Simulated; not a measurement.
C2H8AlN⁻, that is AlH2(NMe2) with one electron more. Charge -1, multiplicity 2. Geometry PBE0-D4/def2-SVP, that of the neutral singlet; atoms count from 1.

```xyz
12

Al    1.7653    0.5895   -0.0810
H     2.6184    0.1650   -1.3505
H     2.2975    1.4642    1.1323
N     0.0733    0.0252   -0.0042
C    -0.8199    0.3279    1.0872
C    -0.5470   -0.7818   -1.0261
H    -1.7147    0.8854    0.7457
H    -0.3165    0.9426    1.8497
H    -1.1868   -0.5905    1.5872
H     0.1590   -0.9931   -1.8442
H    -0.8981   -1.7545   -0.6278
H    -1.4305   -0.2797   -1.4684
```

The highest occupied level of the charge -1 doublet lies above zero (up to 2.08 eV). By energy differences it is unbound by 0.53 eV (vertical, against the charge 0 singlet, at PBE0-D4/def2-TZVPD) and held by the finite basis.

Q: Estimate the Mulliken populations from the PBE0/def2-TZVPD orbitals of the program.

A: 
```
atom  charge (e)  spin (α − β)
 Al1       -0.86          1.11
  H2       -0.09         -0.04
  H3       -0.09         -0.04
  N4        0.47         -0.01
  C5       -0.88          0.00
  C6       -0.88          0.00
  H7        0.22          0.00
  H8        0.22         -0.01
  H9        0.22          0.00
 H10        0.22         -0.01
 H11        0.22          0.00
 H12        0.22          0.00
```
Mulliken values depend strongly on the basis. With diffuse functions, as here, like atoms can get unlike values, and bond orders can come out too low or too high.

Q: Where does the spin sit?

A: Summed by element: Al 1.11, H -0.11, N -0.01, C 0.00, of 1 unpaired in all. Largest on single atoms: Al1 1.11, H3 -0.04, H2 -0.04.

Q: And the Mayer bond orders between heavy atoms (over 0.3)?

A: Al1–N4 0.96 (1.79 Å); N4–C5 1.05 (1.44 Å); N4–C6 1.05 (1.44 Å).
